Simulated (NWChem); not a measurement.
```csv
,SMILES,formula,geometry optimised at
A,[SeH2],H2Se,PBE0-D3(BJ)/def2-TZVP
B,[O]=[Cr](=[O])=[O],CrO3,PBE0/def2-SVP
C,[Mg]=[O],MgO,PBE-D3(BJ)/def2-SVP
D,O=[SiH2],SiH2O,PBE-D3(BJ)/def2-SVP
```

Question: Rank by vertical ionisation energy (ΔSCF), lowest first, as NWChem gives it at LDA (Slater exchange, VWN5)/def2-TZVP.

Answer: C (8.49 eV), A (10.03 eV), D (10.88 eV), B (11.69 eV)
